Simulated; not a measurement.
The numbers below are computed, except where a source is named.
Ga2+, 29 electrons, occupied as [Ne] 3s2 3p5.5 3d10 4s1 4p0.5 (fractional occupations, a model configuration).

Level of theory: scalar-relativistic Kohn-Sham, LDA (Slater exchange, Perdew-Zunger correlation), spin-polarised, spherical densities, point nucleus; open shells are filled with parallel spins first (a radial shooting solver on a logarithmic mesh with Libxc functionals).

Energy parts (eV):
| part | energy |
|---|---|
| total | -52742.296 |
| kinetic | 53620.302 |
| electron-nucleus | -126459.568 |
| Hartree | 22050.796 |
| exchange-correlation | -1953.825 |

Orbitals (lengths in bohr, moments of r in powers of bohr; r(max) is where P^2 peaks):
| orbital | occ. | eigenvalue (eV) | r(max) | <r^2> | <r^4> |
|---|---|---|---|---|---|
| 1s up | 1 | -10239.92 | 0.03183 | 0.003187 | 0.00002612 |
| 1s down | 1 | -10239.46 | 0.03183 | 0.003187 | 0.00002612 |
| 2s up | 1 | -1287.232 | 0.1827 | 0.05616 | 0.005469 |
| 2s down | 1 | -1286.887 | 0.1827 | 0.05615 | 0.005466 |
| 2p up | 3 | -1125.661 | 0.1464 | 0.04464 | 0.004017 |
| 2p down | 3 | -1125.218 | 0.1464 | 0.04464 | 0.004016 |
| 3s up | 1 | -173.9777 | 0.5643 | 0.4889 | 0.3871 |
| 3s down | 1 | -173.1069 | 0.5645 | 0.4890 | 0.3868 |
| 3p up | 3 | -125.0961 | 0.5656 | 0.5383 | 0.5062 |
| 3p down | 2.5 | -124.2206 | 0.5657 | 0.5379 | 0.5044 |
| 3d up | 5 | -45.2273 | 0.5276 | 0.7756 | 1.467 |
| 3d down | 5 | -44.3306 | 0.5273 | 0.7644 | 1.411 |
| 4s up | 1 | -28.9232 | 1.739 | 4.570 | 32.29 |
| 4s down | 0 | -27.0622 | 1.726 | 4.613 | 33.44 |
| 4p up | 0.5 | -20.0478 | 2.041 | 6.464 | 65.97 |
| 4p down | 0 | -18.2481 | 2.045 | 6.778 | 74.38 |

The highest occupied level is 4p up at -20.048 eV. The configuration is held as typed, so some empty levels lie below it. Summed over all electrons, <r^2> = 19.83 bohr^2, which gives a Langevin (diamagnetic) susceptibility term of -15.7 x 10^-6 cm^3/mol. Spin moment in Bohr magnetons: 2.

The calculation behind this took 0.13 s on one thread (processor not recorded).
